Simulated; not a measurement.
Co2+, configuration [Ar] 3d7 (the NIST ground configuration). Method: Dirac Kohn-Sham, PBEsol, spin-unpolarised, spherical densities, finite nucleus; open shells fill j = l - 1/2 first; Fermi nuclear charge, rms radius 3.7875 fm; computed with a radial shooting solver on a logarithmic mesh with Libxc functionals.

Spin-orbit splittings of the eigenvalues, e(l+1/2) - e(l-1/2), with zeta = 2 splitting/(2l+1) and mean radii in bohr:

shell,occ.,splitting (eV),zeta (eV),<r> j=l-1/2,<r> j=l+1/2
2p,6,14.80,9.870,0.2229,0.2261
3p,6,1.849,1.233,0.8106,0.8204
3d,7,0.1983,0.07934,1.017,1.023

The calculation behind this took 0.11 s on one thread (processor not recorded).
